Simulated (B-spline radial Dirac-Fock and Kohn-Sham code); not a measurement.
# Magnetic form factor of the 5f shell of Es

System: neutral einsteinium, configuration [Rn] 5f11 7s2.

Model: configuration-average Dirac-Fock orbitals. Program: a radial finite-basis atomic code. ⟨j_K⟩ is the integral of the 5f radial density with the spherical Bessel function j_K(4πsr), s = sin θ/λ.

Hund's rules give S = 3/2, L = 6, J = 15/2 for 5f11, so g = 1.200, and the dipole approximation is F = ⟨j0⟩ + C₂⟨j2⟩ with C₂ = (2 − g)/g = 0.667.

| s (Å⁻¹) | ⟨j0⟩ | ⟨j2⟩ | ⟨j4⟩ | ⟨j6⟩ | F (dipole) |
| --- | --- | --- | --- | --- | --- |
| 0 | 1.0000 | 0.0000 | 0.0000 | 0.0000 | 1.0000 |
| 0.05 | 0.9712 | 0.0114 | 0.0001 | 0.0000 | 0.9788 |
| 0.1 | 0.8914 | 0.0420 | 0.0010 | 0.0000 | 0.9194 |
| 0.15 | 0.7764 | 0.0831 | 0.0044 | 0.0002 | 0.8319 |
| 0.2 | 0.6448 | 0.1254 | 0.0111 | 0.0009 | 0.7284 |
| 0.25 | 0.5122 | 0.1619 | 0.0212 | 0.0024 | 0.6201 |
| 0.3 | 0.3893 | 0.1886 | 0.0338 | 0.0051 | 0.5151 |
| 0.35 | 0.2823 | 0.2044 | 0.0476 | 0.0089 | 0.4186 |
| 0.4 | 0.1937 | 0.2098 | 0.0614 | 0.0137 | 0.3335 |
| 0.45 | 0.1235 | 0.2062 | 0.0742 | 0.0193 | 0.2610 |
| 0.5 | 0.0703 | 0.1957 | 0.0852 | 0.0255 | 0.2008 |
| 0.6 | 0.0059 | 0.1615 | 0.1001 | 0.0382 | 0.1136 |
| 0.7 | -0.0187 | 0.1206 | 0.1050 | 0.0495 | 0.0617 |
| 0.8 | -0.0205 | 0.0819 | 0.1014 | 0.0582 | 0.0341 |
| 0.9 | -0.0117 | 0.0499 | 0.0917 | 0.0633 | 0.0216 |
| 1 | 0.0002 | 0.0262 | 0.0784 | 0.0651 | 0.0176 |
| 1.1 | 0.0110 | 0.0103 | 0.0637 | 0.0638 | 0.0178 |
| 1.2 | 0.0189 | 0.0010 | 0.0493 | 0.0600 | 0.0196 |
| 1.4 | 0.0254 | -0.0042 | 0.0252 | 0.0480 | 0.0226 |
| 1.6 | 0.0228 | -0.0005 | 0.0095 | 0.0342 | 0.0225 |

Radial moments of the shell: ⟨r²⟩ = 1.593, ⟨r⁴⟩ = 5.859, ⟨r⁶⟩ = 48.70 in powers of bohr.

Values without a named source are computed, but for edge energies of neutral atoms, which are taken from tables.
